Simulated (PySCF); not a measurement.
Species: C8H12FN.
Atom-mapped SMILES: `[CH3:1][CH2:2][C@@H:3]1[CH2:4][C@H:5]([C:6]#[N:7])[CH2:8][C@@H:9]1[F:10]`

Geometry (GFN2-xTB, Å), atoms numbered from 1 in this order:
```
atom  x, y, z in Å
C1    -2.7202   -0.6280   -0.7415
C2    -1.7168   -0.6448    0.4047
C3    -0.5209    0.2687    0.1447
C4     0.4174   -0.2034   -0.9677
C5     1.6797    0.6432   -0.7389
C6     2.8517    0.0472   -1.3262
N7     3.7790   -0.4386   -1.7853
C8     1.7977    0.7601    0.7972
C9     0.4173    0.3911    1.3562
F10    0.5033   -0.8210    2.0147
H11   -2.2736   -1.0123   -1.6549
H12   -3.5778   -1.2491   -0.4955
H13   -3.0733    0.3842   -0.9285
H14   -1.3617   -1.6634    0.5686
H15   -2.2104   -0.3164    1.3225
H16   -0.8818    1.2753   -0.0946
H17    0.6477   -1.2616   -0.8293
H18    0.0048   -0.0596   -1.9643
H19    1.5436    1.6359   -1.1831
H20    2.5311    0.0508    1.1834
H21    2.1005    1.7615    1.0982
H22    0.0521    1.0995    2.1071
```

NICS is the negative of the GIAO shielding at a point without a nucleus: at the ring centre (0) and 1 Å above and below it (1); zz is the component along the ring normal. Level: GIAO PBE0/pcSseg-1 (PySCF, non-relativistic, gas phase) on the GFN2-xTB geometry, one conformer.

Ring bond lengths (Å), with Mayer bond orders in brackets: C3–C4 1.530 (0.97), C4–C5 1.537 (0.98), C5–C8 1.545 (0.98), C8–C9 1.534 (1.03), C9–C3 1.537 (1.00).

Problem. What do the NICS probes read (ppm)?

Solution. 
```tsv
ring	type	NICS(0)	NICS(1), two faces	NICS(1)zz, two faces	rms pucker (Å)	centre to ring atoms, mean (Å)
C3–C4–C5–C8–C9	5-membered carbocycle; formal bonds all single	-4.8	-3.0 / -4.9	0.0 / -4.6	0.18	1.29
```

Problem. What can be read from them?

Solution. 
- C3–C4–C5–C8–C9: mean NICS(1)zz -2.3 ppm, near zero. C3, C4, C5, C8, C9 have four or more neighbours; no verdict on aromaticity is drawn. The two faces differ by 4.6 ppm, so no symmetry operation interchanges them.

Problem. What is the mean of the two in-plane components of NICS at the first NICS(1) probe listed for ring C3–C4–C5–C8–C9, 1 Å off the ring?

Solution. The isotropic value is a third of the trace: (3 × -3.0 − (0.0))/2 = -4.5 ppm.

Problem. Give the inner angles of the rings and the Hirshfeld charges of the ring atoms.

Solution. 
- C3–C4–C5–C8–C9: C3 102.9° (-0.030 e), C4 103.0° (-0.064 e), C5 104.6° (-0.002 e), C8 106.0° (-0.069 e), C9 106.3° (+0.069 e); sum 522.9° against 540° for a flat convex ring.

Timing: the PBE0/pcSseg-1 NMR shielding run behind this (22 atoms in its input) took 43 s on one thread of Arm Neoverse V2, with a peak memory of 1 GiB. The host was shared with other jobs, which can slow a run.
